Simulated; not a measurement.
The gold ion Au4+, configuration [Xe] 4f14 5d7. All-electron calculation, scalar-relativistic Kohn-Sham, BP86, spin-unpolarised, spherical densities, point nucleus. Program: a radial shooting solver on a logarithmic mesh with Libxc functionals.

Normalised radial functions P(r) = r R(r), r in bohr:

| r | 5s | 5p |
|---|---|---|
| 0.0006368 | 0.0597 | 0.0012 |
| 0.0008425 | 0.0736 | 0.0018 |
| 0.001115 | 0.0902 | 0.0029 |
| 0.001487 | 0.1102 | 0.0047 |
| 0.001967 | 0.1323 | 0.0074 |
| 0.002603 | 0.1563 | 0.0118 |
| 0.003444 | 0.1805 | 0.0185 |
| 0.004557 | 0.2021 | 0.0290 |
| 0.006078 | 0.2162 | 0.0456 |
| 0.008042 | 0.2147 | 0.0695 |
| 0.01064 | 0.1887 | 0.1035 |
| 0.01408 | 0.1281 | 0.1491 |
| 0.01863 | 0.0270 | 0.2043 |
| 0.02484 | -0.1127 | 0.2621 |
| 0.03287 | -0.2523 | 0.2982 |
| 0.04349 | -0.3346 | 0.2805 |
| 0.05755 | -0.2813 | 0.1713 |
| 0.07676 | -0.0410 | -0.0476 |
| 0.1016 | 0.2917 | -0.2978 |
| 0.1344 | 0.4818 | -0.4230 |
| 0.1778 | 0.2744 | -0.2506 |
| 0.2352 | -0.2826 | 0.1997 |
| 0.3138 | -0.6934 | 0.5937 |
| 0.4151 | -0.4012 | 0.4725 |
| 0.5493 | 0.4494 | -0.1784 |
| 0.7268 | 1.1471 | -0.8880 |
| 0.9616 | 1.1865 | -1.1504 |
| 1.283 | 0.7239 | -0.8859 |
| 1.697 | 0.2786 | -0.4502 |
| 2.245 | 0.0637 | -0.1468 |
| 2.971 | 0.0076 | -0.0279 |
| 3.931 | 0.0004 | -0.0027 |

5s: eigenvalue -160.69 eV, 4 radial nodes at r = 0.0198, 0.0796, 0.206, 0.479 bohr, <r> = 0.921 bohr, 90 % of the charge inside 1.31 bohr. 5p: eigenvalue -111.33 eV, 3 radial nodes at r = 0.0727, 0.210, 0.515 bohr, <r> = 1.05 bohr, 90 % of the charge inside 1.52 bohr.

Run time: the run behind this took 0.14 s (wall time) on one thread (processor not recorded).
